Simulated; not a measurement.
Values are calculated unless marked as measured or tabulated.
Sc+, configuration [Ar] 3d1 4f1 (not the ground configuration). Level of theory: scalar-relativistic Kohn-Sham, PW91, spin-polarised, spherical densities, finite nucleus; open shells are filled with parallel spins first; Fermi nuclear charge, rms radius 3.5459 fm (a radial shooting solver on a logarithmic mesh with Libxc functionals).

Normalised radial functions P(r) = r R(r), r in bohr:

```
   r/bohr * 2p down, o 3p down (the largest magnitude, 1.72, reaches the edge; | marks zero, & curves that meet)
 0.003224                             &
 0.004334                             &
 0.005827                             &
 0.007834                             &
  0.01053                             &
  0.01416                             o*
  0.01904                             o*
   0.0256                             |o*
  0.03442                             |o  *
  0.04627                             | o   *
  0.06221                             |  o     *
  0.08364                             |    o        *
   0.1125                             |     o            *
   0.1512                             |       o               *
   0.2033                             |       o                  *
   0.2733                             |     o                    *
   0.3674                             |o                    *
    0.494                        o    |              *
   0.6642                 o           |       *
    0.893              o              |  *
    1.201               o             |*
    1.614                   o         *
     2.17                        o    *
    2.918                           o *
    3.923                             &
    5.274                             &
    7.091                             &
    9.533                             &
    12.82                             &
    17.23                             &
    23.17                             &
```

2p down: eigenvalue -400.40 eV, 0 radial nodes, <r> = 0.308 bohr, 90 % of the charge inside 0.506 bohr. 3p down: eigenvalue -45.001 eV, 1 radial node at r = 0.392 bohr, <r> = 1.16 bohr, 90 % of the charge inside 1.79 bohr.

Cost: the calculation behind this took 0.34 s of wall time on one thread (processor not recorded).
